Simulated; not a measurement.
The numbers below are computed, except where a source is named.
All-electron atom: Pt3+ in [Xe] 4f14 5d6 5f1 (not the ground configuration). Level of theory: scalar-relativistic Kohn-Sham, AM05, spin-unpolarised, spherical densities, point nucleus (a radial shooting solver on a logarithmic mesh with Libxc functionals).

Local quantities along the radius. ELF = 1/(1 + alpha^2) is the electron localisation function; alpha = (tau - tau_W)/tau_unif compares the Pauli kinetic energy density with that of the uniform gas; r v_xc is r times the local exchange-correlation potential (hartree bohr); -r V(r) is the screened charge that the Kohn-Sham potential presents (atomic units). tau is taken from the large components.

r (bohr),ELF,alpha,r v_xc,-r V(r)
0.001202,0.999,0.02390,-0.1114,77.41
0.001655,0.999,0.02678,-0.1411,77.18
0.002261,0.999,0.03140,-0.1783,76.88
0.003088,0.998,0.03915,-0.2238,76.46
0.004219,0.997,0.05284,-0.2771,75.90
0.005764,0.994,0.07892,-0.3363,75.15
0.007874,0.982,0.1339,-0.3968,74.16
0.01084,0.933,0.2683,-0.4523,72.83
0.01481,0.739,0.5939,-0.4911,71.15
0.02024,0.413,1.192,-0.5194,69.01
0.02765,0.352,1.356,-0.5924,66.34
0.03777,0.593,0.8278,-0.7187,63.04
0.0516,0.742,0.5892,-0.8418,59.04
0.07107,0.559,0.8884,-0.8975,54.16
0.09709,0.349,1.366,-0.9487,48.68
0.1326,0.620,0.7834,-1.118,42.59
0.1812,0.678,0.6896,-1.211,36.08
0.2475,0.289,1.567,-1.137,29.37
0.3382,0.563,0.8811,-1.324,22.78
0.4657,0.697,0.6597,-1.445,16.65
0.6363,0.395,1.237,-1.270,11.98
0.8692,0.430,1.151,-1.197,8.626
1.188,0.642,0.7474,-1.191,6.335
1.622,0.414,1.189,-1.001,4.925
2.234,0.082,3.355,-0.7059,4.113
3.052,0.009,10.45,-0.5254,3.713
4.17,0.007,11.88,-0.5368,3.603
5.697,0.003,17.61,-0.4248,3.437
7.782,0.000,54.95,-0.2871,3.288
10.63,0.000,457.7,-0.1656,3.166

On this mesh the ELF has minima near r = 0.024, 0.097, 0.25, 0.74 bohr, which separate the shells, and maxima near 0.052 (0.74), 0.16 (0.71), 0.40 (0.70), 1.2 (0.64).

Time and hardware: the run behind this needed 0.23 s of wall time on one thread (processor not recorded).
